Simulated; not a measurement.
System: DABCO, C6H12N2 (charge 0, singlet). SMILES: C1CN2CCN1CC2
Coordinates optimised at B3LYP-D3(BJ)/def2-TZVP:
```xyz
20

C      0.6315     0.5526     1.3442
C      0.2206     1.5535     0.2212
N     -0.3373     0.8217    -0.9219
C     -1.5102     0.0611    -0.4757
C     -1.0994    -0.9398     0.6473
N      0.3373    -0.8217     0.9219
C      1.0842    -1.1141    -0.3069
C      0.6733    -0.1132    -1.4299
H      0.0879     0.7483     2.2708
H      1.6984     0.6197     1.5671
H      1.0776     2.1322    -0.1299
H     -0.5329     2.2608     0.5739
H     -2.2620     0.7699    -0.1223
H     -1.9281    -0.4593    -1.3401
H     -1.6412    -0.7425     1.5746
H     -1.3073    -1.9718     0.3569
H      2.1506    -1.0452    -0.0823
H      0.8740    -2.1459    -0.5963
H      0.2532    -0.6334    -2.2932
H      1.5298     0.4672    -1.7793
```

Quantity: vertical ionisation energy (to the doublet state of charge +1; each state is the SCF solution reached for its spin; the molecule has degenerate orbitals, so one determinant may break the symmetry; for the doublet the Hartree-Fock reference is unstable and T1 is 0.012), in eV. Open shells are spin-unrestricted. Spin-orbit coupling is left out. No relativistic terms. 

| level | program | vertical ionisation energy (eV) |
|---|---|---|
| BHLYP/def2-TZVPD | unnamed code | [?] |
| CAM-B3LYP/def2-TZVPD | unnamed code | 7.45 |
| wB97M-V/def2-TZVPD | unnamed code | 7.51 |
| wB97X-V/def2-TZVPD | unnamed code | 7.49 |

Some entries are withheld; supply them.


- BHLYP/def2-TZVPD, vertical ionisation energy (eV): 7.46
